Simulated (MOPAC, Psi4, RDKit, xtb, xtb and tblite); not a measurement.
Two geometries of SMILES CC(=O)CC=O (C4H6O2), relaxed at GFN2-xTB with one dihedral held; other torsions can differ between them too.

Structure A

```
12

C     -1.7924     0.0719    -0.0357
C     -0.3870     0.6053    -0.1120
O     -0.1277     1.7669    -0.2827
C      0.6888    -0.4539     0.0465
C      2.0241    -0.0367    -0.5205
O      3.0084    -0.7174    -0.5027
H     -2.5023     0.8908     0.0421
H     -2.0042    -0.4920    -0.9430
H     -1.9022    -0.5993     0.8123
H      0.8280    -0.6350     1.1175
H      0.3800    -1.4059    -0.3905
H      2.0216     0.9805    -0.9512
```

Structure B

```
12

C      1.7411     0.0814    -0.1766
C      0.3792     0.6205     0.1558
O      0.1409     1.7871     0.3207
C     -0.7110    -0.4374     0.2472
C     -1.8534    -0.0873    -0.6728
O     -2.4573    -0.8771    -1.3373
H      2.4664     0.8893    -0.2228
H      1.7014    -0.4299    -1.1366
H      2.0454    -0.6417     0.5775
H     -1.1200    -0.3975     1.2611
H     -0.3459    -1.4432     0.0432
H     -2.0937     0.9909    -0.6686
```

Task: Which is lower in energy at the level DF-MP2 (frozen core)/cc-pVTZ // GFN2-xTB in Psi4, and by how much?

Result: B is lower, by 4.12 kJ/mol (dihedral C2–C4–C5–O6: 180° in A, 140° in B).

E(B) − E(A) in kJ/mol at the other levels, on the same two geometries: GFN2-xTB (xtb and tblite) -5.15; MMFF94 // GFN2-xTB (RDKit) -1.55; PBE/def2-TZVP // GFN2-xTB (Psi4) -6.48; PBE-D3(BJ)/def2-TZVP // GFN2-xTB (Psi4) -6.66; HF/cc-pVTZ // GFN2-xTB (Psi4) -1.50; UFF // GFN2-xTB (RDKit) -4.59; PM6, restricted, heats of formation // GFN2-xTB (MOPAC) 3.94; PM3, restricted, heats of formation // GFN2-xTB (MOPAC) -0.59; GFN1-xTB // GFN2-xTB (xtb) -4.67.
